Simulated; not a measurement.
Po11+, 73 electrons, occupied as [Xe] 4f14 5d5.

Calculated with a radial shooting solver on a logarithmic mesh with Libxc functionals: scalar-relativistic Kohn-Sham, PBEsol, spin-polarised, spherical densities, finite nucleus; open shells are filled with parallel spins first (spin-orbit coupling, left out, can overturn this in heavy ions); Fermi nuclear charge, rms radius 5.5628 fm.

Energy parts (Ry):
part                        energy
total                  -44288.7507
kinetic                 50380.2278
electron-nucleus      -109813.8817
Hartree                 15925.6093
exchange-correlation     -780.7061

Orbitals (lengths in bohr, moments of r in powers of bohr; <r^-3> diverges for s and p1/2; r(90%) holds 90 % of the orbital's charge):
orbital,occ.,eigenvalue (Ry),<r>,r(90%),<r^-3>,<1/r>
1s up,1,-6862.546,0.01554,0.0285,-,105.1
1s down,1,-6862.545,0.01554,0.0285,-,105.1
2s up,1,-1250.211,0.06541,0.102,-,24.72
2s down,1,-1250.152,0.06541,0.102,-,24.72
2p up,3,-1069.113,0.05968,0.0974,32550,21.54
2p down,3,-1069.064,0.05968,0.0974,32560,21.54
3s up,1,-313.8659,0.1688,0.248,-,9.159
3s down,1,-313.8388,0.1688,0.248,-,9.159
3p up,3,-262.2799,0.1711,0.256,7624,8.241
3p down,3,-262.2506,0.1711,0.256,7624,8.241
3d up,5,-211.1487,0.1551,0.240,911.7,7.720
3d down,5,-211.1037,0.1551,0.240,911.6,7.719
4s up,1,-83.45181,0.3699,0.530,-,3.962
4s down,1,-83.39510,0.3700,0.530,-,3.961
4p up,3,-66.52433,0.3951,0.572,1907,3.550
4p down,3,-66.46953,0.3950,0.571,1906,3.550
4d up,5,-47.39798,0.4135,0.614,203.2,3.199
4d down,5,-47.33323,0.4132,0.614,203.3,3.200
4f up,7,-26.38732,0.4262,0.671,42.52,2.827
4f down,7,-26.30868,0.4248,0.668,42.68,2.832
5s up,1,-25.89373,0.7925,1.12,-,1.731
5s down,1,-25.55911,0.7885,1.11,-,1.744
5p up,3,-20.84834,0.8823,1.25,413.9,1.520
5p down,3,-20.45790,0.8786,1.25,421.5,1.530
5d up,5,-14.94305,1.028,1.48,36.98,1.273
5d down,0,-14.51919,1.028,1.48,37.31,1.275
6s up,0,-11.57294,1.533,2.13,-,0.8742
6s down,0,-11.28967,1.549,2.15,-,0.8604
6p up,0,-9.81990,1.712,2.38,127.0,0.7772
6p down,0,-9.58616,1.729,2.40,122.4,0.7659

The highest occupied level is 5d up at -203.31 eV. The spin density at the nucleus is -58.23 e/bohr^3 (1s -1.33, 2s -9.25, 3s -0.16, 4s 8.32, 5s -55.81).

Timing: the run behind this took 0.3 s of wall time on one thread (processor not recorded).
